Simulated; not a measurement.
Consider the substitution at a C–Si bond: `C[SiH2][NH][AlH2]` + `[NH2][Al]([F])[Cl]` → `C[NH][Al]([F])[Cl]` + `[AlH2][NH][SiH3]`.

Gas-phase electronic energies from the program, PBE0-D4/def2-TZVP geometries. CCSD(T)/CBS is the MP2 limit (def2-TZVPP, def2-QZVPP) plus CCSD(T) − MP2 in def2-TZVPP, frozen cores. DFT in def2-TZVPP. B3LYP here is the variant with VWN-RPA as its local correlation; programs differ in this. One conformer a species, not always the lowest.

`C[SiH2][NH][AlH2]`:

Z-matrix (Å, degrees):
```
C
Si 1 1.868
H 1 1.094 2 110.6
H 1 1.093 2 111.0 3 119.5
H 1 1.093 2 111.0 3 -120.2
N 2 1.730 1 112.9 3 -179.8
H 2 1.493 1 108.1 3 -56.9
H 2 1.488 1 110.2 3 61.4
Al 6 1.781 2 129.4 1 -117.5
H 6 1.013 2 114.6 1 63.7
H 9 1.581 6 118.4 2 1.3
H 9 1.584 6 117.5 2 -179.1
```

`[NH2][Al]([F])[Cl]`:

Cartesian coordinates in Å:
```
N 0.775 0.604 -0.192
Al -0.566 -0.427 0.244
F -1.008 -0.571 1.817
Cl -1.624 -1.484 -1.201
H 1.321 1.138 0.464
H 1.102 0.742 -1.133
```

`C[NH][Al]([F])[Cl]`:

Cartesian coordinates in Å:
```
C 0.656 1.101 -0.370
N -0.335 0.043 -0.424
Al -0.552 -1.292 0.682
F 0.449 -1.447 1.976
Cl -2.061 -2.694 0.389
H 0.195 2.091 -0.286
H 1.298 0.965 0.503
H 1.303 1.103 -1.254
H -0.953 0.130 -1.216
```

`[AlH2][NH][SiH3]`:

Z-matrix (Å, degrees):
```
Si
N 1 1.727
H 1 1.490 2 112.2
H 1 1.485 2 107.4 3 -119.7
H 1 1.490 2 112.2 3 120.6
Al 2 1.782 1 129.3 3 119.7
H 2 1.012 1 114.6 3 -60.3
H 6 1.583 2 117.4 1 180.0
H 6 1.580 2 118.1 1 0.0
```

```json
{"level": "PBE-D4", "ΔE (kJ/mol)": "87.0", "difference from CCSD(T)/CBS": "-3.7"}
{"level": "r2SCAN-D4", "ΔE (kJ/mol)": "92.1", "difference from CCSD(T)/CBS": "1.4"}
{"level": "PBE0-D4", "ΔE (kJ/mol)": "88.5", "difference from CCSD(T)/CBS": "-2.2"}
{"level": "B3LYP-D4", "ΔE (kJ/mol)": "85.5", "difference from CCSD(T)/CBS": "-5.2"}
{"level": "ωB97X-V", "ΔE (kJ/mol)": "85.5", "difference from CCSD(T)/CBS": "-5.2"}
{"level": "ωB97M-V", "ΔE (kJ/mol)": "90.6", "difference from CCSD(T)/CBS": "-0.1"}
{"level": "B2PLYP", "ΔE (kJ/mol)": "86.8", "difference from CCSD(T)/CBS": "-3.9"}
{"level": "PBE", "ΔE (kJ/mol)": "86.1", "difference from CCSD(T)/CBS": "-4.6"}
{"level": "r2SCAN", "ΔE (kJ/mol)": "91.8", "difference from CCSD(T)/CBS": "1.1"}
{"level": "PBE0", "ΔE (kJ/mol)": "87.7", "difference from CCSD(T)/CBS": "-3.0"}
{"level": "B3LYP", "ΔE (kJ/mol)": "84.1", "difference from CCSD(T)/CBS": "-6.6"}
{"level": "HF/def2-TZVPP", "ΔE (kJ/mol)": "80.1", "difference from CCSD(T)/CBS": "-10.6"}
{"level": "MP2/def2-TZVPP", "ΔE (kJ/mol)": "91.7", "difference from CCSD(T)/CBS": "1.0"}
{"level": "SCS-MP2/def2-TZVPP", "ΔE (kJ/mol)": "85.4", "difference from CCSD(T)/CBS": "-5.3"}
{"level": "CCSD/def2-TZVPP", "ΔE (kJ/mol)": "86.6", "difference from CCSD(T)/CBS": "-4.1"}
{"level": "CCSD(T)/def2-TZVPP", "ΔE (kJ/mol)": "87.2", "difference from CCSD(T)/CBS": "-3.5"}
{"level": "HF/def2-QZVPP", "ΔE (kJ/mol)": "80.4", "difference from CCSD(T)/CBS": "-10.3"}
{"level": "MP2/def2-QZVPP", "ΔE (kJ/mol)": "93.8", "difference from CCSD(T)/CBS": "3.1"}
{"level": "SCS-MP2/def2-QZVPP", "ΔE (kJ/mol)": "87.7", "difference from CCSD(T)/CBS": "-3.0"}
{"level": "HF/CBS(def2)", "ΔE (kJ/mol)": "80.4", "difference from CCSD(T)/CBS": "-10.3"}
{"level": "MP2/CBS(def2)", "ΔE (kJ/mol)": "95.2", "difference from CCSD(T)/CBS": "4.5"}
{"level": "CCSD/CBS(def2)", "ΔE (kJ/mol)": "90.1", "difference from CCSD(T)/CBS": "-0.6"}
{"level": "CCSD(T)/CBS", "ΔE (kJ/mol)": "90.7", "difference from CCSD(T)/CBS": "0"}
```

Largest T1 diagnostic among the species: 0.011.

In def2-TZVPP, CCSD(T) changes the Hartree–Fock value by +7.1 kJ/mol (the triples alone add +0.6 kJ/mol) and MP2 changes it by +11.6 kJ/mol.

CCSD(T)/CBS has its own doubt, a few kJ/mol and more with outer-core shells, so smaller differences from it don't rank the levels.

Wall-clock times of runs on species here (6 to 12 atoms): PBE-D4/def2-TZVPP single point (4 runs), 1.8 to 2.7 s each; B3LYP-D4/def2-TZVPP single point (4 runs), 2.8 to 4.4 s each; B97M-V/def2-TZVPP single point (3 runs), 6 to 8.5 s each; wB97M-V/def2-TZVPP single point (4 runs), 8 to 13 s each; PBE0-D4/def2-TZVP relaxation (4 runs), 14 to 31 s each; PBE0-D4/def2-TZVP vibrational analysis (3 runs), 56 to 92 s each. They ran on 2 to 4 threads of Arm Neoverse V1 or Arm Neoverse V2 (where recorded). Some hosts were shared, so the times are rough. The program was a development build.
